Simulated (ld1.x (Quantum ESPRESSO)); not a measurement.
## Cm (Z = 96): excitation energies, all-electron against ultrasoft

* Element: Cm (Z = 96)
* Generator: ld1.x (Quantum ESPRESSO) 7.5
* Type: ultrasoft
* Functional: PBE
* Relativity: fully relativistic
* Frozen core: [Xe] 4f14 5d10
* Valence charge: 18
* Reference configuration: 5f7 6s2 6p6 6d1 7s2 7p0
* Partial waves: 6s (bound): rcut 1.75, rcutus 2.25 bohr; 7s (bound): rcut 1.75, rcutus 2.25 bohr; 6p (bound): rcut 2.20, rcutus 2.50 bohr; 7p (bound, empty): rcut 2.20, rcutus 2.50 bohr; 6d (bound): rcut 2.35, rcutus 2.95 bohr; 6d channel at 3.3 Ry: rcut 2.35, rcutus 2.95 bohr; 5f (bound): rcut 1.00, rcutus 1.15 bohr; 5f channel at -0.05 Ry: rcut 1.00, rcutus 1.15 bohr
* Local potential: all-electron potential smoothed inside 1.25 bohr (lloc = -1)
* Core correction: none
* Augmentation charge: PSQ, inside the norm-conserving radii

Open shells are filled in proportion to 2j + 1 (rel_dist='average').

Energies are relative to the spin-unpolarised reference configuration 5f7 6s2 6p6 6d1 7s2 7p0; without spin polarisation the order of configurations can differ from experiment. Not all tests gave a result: test run stopped at test 7 of 7 (negative rho), 1 before it not solved. Left out of the table: 5f7 6s2 6p6 6d1 7s0 7p0 (pseudo-atom not self-consistent, printed error +181 meV).

Its overlap operator is not positive definite in a basis up to 400 Ry (lowest eigenvalue p1/2 -0.32, p3/2 -0.07), so the file is unfit for use: the generalised eigenproblem breaks down once the basis is large enough, and its test numbers describe a broken file.

```tsv
valence configuration	charge	ΔE all-electron (eV)	error AE − PS (meV)
5f7 6s2 6p6 6d1 7s1 7p0	+1	7.153	-6.1
5f7 6s2 6p6 6d0 7s0 7p0	+3	38.703	+1.9
5f7 6s2 6p5 6d1 7s2 7p0	+1	31.791	-22
5f7 6s1 6p6 6d1 7s2 7p0	+1	61.056	-38
5f7 6s2 6p6 6d1 7s0 7p1	+1	11.511	-4.9
```

A Bessel basis up to 400 Ry misses an occupied level by 0.06 Ry, so cutoffs and ghosts were not judged.

Cost: the run behind this took 6.3 s of wall time on one thread (processor not recorded).
